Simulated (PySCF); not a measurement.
Species: C₆H₅FO.
Atom-mapped SMILES: `[OH:1][c:2]1[cH:3][cH:4][cH:5][cH:6][c:7]1[F:8]`

NICS = −σ at a ghost point: NICS(0) at the centroid of the ring atoms, NICS(1) 1 Å to either side along the normal of their mean plane, zz for the tensor component along that normal. Level: GIAO B97-2/pcSseg-2 (PySCF, non-relativistic, gas phase) on the PBE0-D3(BJ)/def2-TZVP geometry, one conformer.

Ring bond lengths (Å): C2–C3 1.387, C3–C4 1.386, C4–C5 1.387, C5–C6 1.388, C6–C7 1.375, C7–C2 1.390.

Task: What do the NICS probes read (ppm)?

Result: 
```
             ring                                              type  NICS(0)  NICS(1), two faces  NICS(1)zz, two faces  rms pucker (Å)  centre to ring atoms, mean (Å)
C2–C3–C4–C5–C6–C7  6-membered carbocycle; formal bonds all aromatic    -11.2         -9.9 / -9.9         -26.8 / -26.8            0.00                            1.39
```

Task: What do they say, and how far can they be read as aromaticity?

Result: 
- C2–C3–C4–C5–C6–C7: mean NICS(1)zz -26.8 ppm, shielded. The ring is flat and has no four-coordinate atom; by the NICS criterion it is aromatic.

Task: How equal are the bonds by HOMA? HOMA takes Krygowski's 1993 parameters.

Result: 
- C2–C3–C4–C5–C6–C7: HOMA 0.99 = 1 − EN − GEO, with mean bond length 1.386 Å, EN = α(Ropt − mean)² = 0.001 and GEO = α × variance = 0.006. The geometric and the magnetic index point the same way.

Task: How do the values depend on the level or the medium?

Result: 
| level | NICS(0), C2–C3–C4–C5–C6–C7 | mean NICS(1)zz, C2–C3–C4–C5–C6–C7 |
| --- | --- | --- |
| B97-2/pcSseg-2, gas | -11.2 | -26.8 |
| KT3/pcSseg-2, gas | -10.9 | -25.6 |
| PBE0/pcSseg-2, gas | -11.1 | -26.9 |
| wB97X-D/pcSseg-2, gas | -11.0 | -27.1 |
| WP04/pcSseg-2, IEF-PCM chloroform | -11.5 | -26.3 |
| wB97X-D/pcSseg-2, IEF-PCM chloroform | -10.8 | -27.1 |

The geometry is the same throughout; the continuum's cavity takes Bondi-type radii × 1.2.

The run took 61 s on an Arm Neoverse V1 with one thread, shared host with 32 logical CPUs at a one-minute load of 10, and the process peaked at 1.6 GiB of memory. This is the whole shielding run at B97-2/pcSseg-2, SCF included.

The values belong to the conformer `[OH:1][c:2]1[cH:3][cH:4][cH:5][cH:6][c:7]1[F:8]`: H–O1–C2–C3 180°.
